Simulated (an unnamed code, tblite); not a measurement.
Removing and adding an electron: AlCl2(CN) (AlCNCl₂). Total charge 0; singlet. Geometry: r2SCAN-D4/def2-SVP. The unnamed code, gas phase; energy differences of separate SCF runs; the oxidised species was run as a doublet alone; the reduced species was run as a doublet alone.

```tsv
atom	x (Å)	y (Å)	z (Å)
Al1	0.010	-0.581	-0.141
Cl2	1.446	-1.803	0.729
Cl3	-1.391	-1.314	-1.486
C4	-0.022	1.283	0.311
N5	-0.043	2.416	0.586
```

The xTB rows come from tblite. HOMO above LUMO, or a gap near zero within one spin, warns that the state may not be the lowest or that an electron is smeared out.

```json
{"level": "GFN1-xTB", "−HOMO (eV)": "12.96", "vertical IE (eV)": "15.62", "−LUMO (eV)": "7.79", "vertical EA (eV)": "5.11", "HOMO–LUMO gap (eV)": "5.17", "IE − EA (eV)": "10.52", "remarks": "–"}
{"level": "GFN2-xTB", "−HOMO (eV)": "11.69", "vertical IE (eV)": "14.91", "−LUMO (eV)": "7.69", "vertical EA (eV)": "4.94", "HOMO–LUMO gap (eV)": "4.00", "IE − EA (eV)": "9.98", "remarks": "–"}
{"level": "PBE0-D4/def2-TZVP", "−HOMO (eV)": "9.87", "vertical IE (eV)": "11.87", "−LUMO (eV)": "2.38", "vertical EA (eV)": "–", "HOMO–LUMO gap (eV)": "7.49", "IE − EA (eV)": "–", "remarks": "–"}
{"level": "PBE0-D4/def2-TZVPD", "−HOMO (eV)": "9.89", "vertical IE (eV)": "–", "−LUMO (eV)": "2.42", "vertical EA (eV)": "0.81", "HOMO–LUMO gap (eV)": "7.47", "IE − EA (eV)": "–", "remarks": "HOMO above zero (-1 doublet)"}
```

**Question.** Estimate the rows for PBE-D4/def2-TZVP, PBE-D4/def2-TZVPD, r2SCAN-D4/def2-TZVP, r2SCAN-D4/def2-TZVPD.

**Answer.** 
```
               level  −HOMO (eV)  vertical IE (eV)  −LUMO (eV)  vertical EA (eV)  HOMO–LUMO gap (eV)  IE − EA (eV)                                     remarks
    PBE-D4/def2-TZVP        8.45             11.30        3.18                 –                5.27             –  gap within one spin near zero (+1 doublet)
   PBE-D4/def2-TZVPD        8.49                 –        3.24              0.84                5.25             –                HOMO above zero (-1 doublet)
 r2SCAN-D4/def2-TZVP        8.81             11.55        2.96                 –                5.85             –                                           –
r2SCAN-D4/def2-TZVPD        8.83                 –        3.00              0.86                5.83             –                HOMO above zero (-1 doublet)
```

   A HOMO above zero means that the electron is unbound at that level or that self-interaction error raises the level; the energy of removing that electron tells which. Raw xTB energy differences between charge states are shifted by several eV; the methods need an empirical correction for them.

Wall times with 5 atoms in the input: PBE-D4/def2-TZVPD single point in the unnamed code (2 runs), 1.9 to 4.2 s each on 4 threads; PBE-D4/def2-TZVP single point in the unnamed code (2 runs), 1.2 to 6.5 s each on 4 threads; PBE0-D4/def2-TZVP single point in the unnamed code (2 runs), 2.7 to 5.5 s each on 4 threads; PBE0-D4/def2-TZVPD single point in the unnamed code (2 runs), 3 to 6.5 s each on 4 threads; r2SCAN-D4/def2-TZVPD single point in the unnamed code (2 runs), 4.2 to 10 s each on 4 threads; r2SCAN-D4/def2-TZVP single point in the unnamed code (2 runs), 3 to 15 s each on 4 threads. They ran on Arm Neoverse V1. Each time covers all that its run computed. The hosts were shared, so the times are rough. The unnamed code was a development build.
